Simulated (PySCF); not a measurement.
Predicted microwave data (CAM-B3LYP/def2-SVPD in PySCF (dipole) on a GFN2-xTB geometry, gas phase) for one isomer of C3H10F2N2Si:

* Rotational constants: A = 4889, B = 592.9, C = 563.1 MHz
* Dipole components: |μa| = 1.73 D, |μb| = 0.58 D, |μc| = 1.49 D
* Inertial defect: -58.29 u·Å²
* κ: -0.99

Question: Which candidate fits, each taken in the one conformer that was computed?
A. `[NH2:1][SiH:2]([NH2:3])[C@H:4]([F:5])[CH2:6][CH2:7][F:8]` with H–N1–Si2–N3 -165° and 56°, N1–Si2–N3–H 50° and -88°, N1–Si2–C4–F5 47°, Si2–C4–C6–C7 58°, C4–C6–C7–F8 -80°
B. `[NH2:1][SiH2:2][NH:3][CH2:4][CH2:5][CH:6]([F:7])[F:8]` with H–N1–Si2–N3 -49° and 177°, N1–Si2–N3–C4 -179°, Si2–N3–C4–C5 81°, N3–C4–C5–C6 -178°, C4–C5–C6–F7 -59°
C. `[CH3:1][NH:2][Si:3]([F:4])([F:5])[N:6]([CH3:7])[CH3:8]` with C1–N2–Si3–F4 -79°, N2–Si3–N6–C7 -43°

Answer: B. It is N[SiH2]NCCC(F)F, a near-prolate asymmetric top, point group C1. The candidates at the same level (rigid rotor, commonest isotopes):

```csv
SMILES,A (MHz),B (MHz),C (MHz),μa (D),μb (D),μc (D),Δ (u·Å²),point group,rotor
N[SiH](N)[C@H](F)CCF,2211,1260,981.1,0.53,0.92,0.37,-114.55,C1,asymmetric top
N[SiH2]NCCC(F)F,4889,592.9,563.1,1.73,0.58,1.49,-58.29,C1,near-prolate asymmetric top
CN[Si](F)(F)N(C)C,2369,1275,1053,0.48,2.57,1.23,-129.79,C1,asymmetric top
```

`CN[Si](F)(F)N(C)C` has B 115 % too high; `N[SiH](N)[C@H](F)CCF` has B 113 % too high. No structure here is proved a minimum.

Run times: 3 timed runs behind this (TDDFT CAM-B3LYP/def2-SVPD; inputs of 18 atoms) needed 1.9 to 2.4 min of wall time each, on one thread of Arm Neoverse N1. The hosts were shared with other jobs, which can slow a run.
